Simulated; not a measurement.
Ionisation of neutral radon, [Rn], to [Hg] 6p5 as the strength of local exchange is varied. All-electron calculation, Dirac Kohn-Sham, Slater X-alpha exchange (alpha = 2/3 is LDA exchange), no correlation, spin-unpolarised, spherical densities, finite nucleus; Fermi nuclear charge, rms radius 5.6915 fm. Program: a radial shooting solver on a logarithmic mesh with Libxc functionals.

| alpha | E(Rn) (hartree) | exchange (hartree) | IE (eV) | -e of the level emptied (eV) | <r> of it (bohr) |
|---|---|---|---|---|---|
| 0.611 | -23557.0294 | -368.5502 | 9.125 | 5.326 (6p3/2) | 2.671 |
| 0.618 | -23561.2521 | -372.8407 | 9.193 | 5.387 (6p3/2) | 2.666 |
| 0.641 | -23575.1323 | -386.9486 | 9.419 | 5.588 (6p3/2) | 2.649 |
| 0.644 | -23576.9433 | -388.7900 | 9.449 | 5.615 (6p3/2) | 2.647 |
| 0.667 | -23590.8328 | -402.9167 | 9.678 | 5.819 (6p3/2) | 2.631 |
| 0.717 | -23621.0561 | -433.6842 | 10.184 | 6.273 (6p3/2) | 2.597 |
| 0.767 | -23651.3188 | -464.5301 | 10.702 | 6.741 (6p3/2) | 2.565 |
| 0.77 | -23653.1358 | -466.3834 | 10.733 | 6.769 (6p3/2) | 2.563 |

NIST Atomic Spectra Database: 10.749 eV (measured). The central value is not met in this range of alpha. Spin polarisation and multiplet splitting are left out, so open shells lie too high by an amount that depends on their filling.

Beside tabulated values, note that spin-unpolarised runs miss the spin-polarisation part of the exchange energy of open shells.

Time and hardware: 16 timed runs behind this took 0.21 to 0.23 s of wall time each (median 0.21 s), on one thread (processor not recorded).
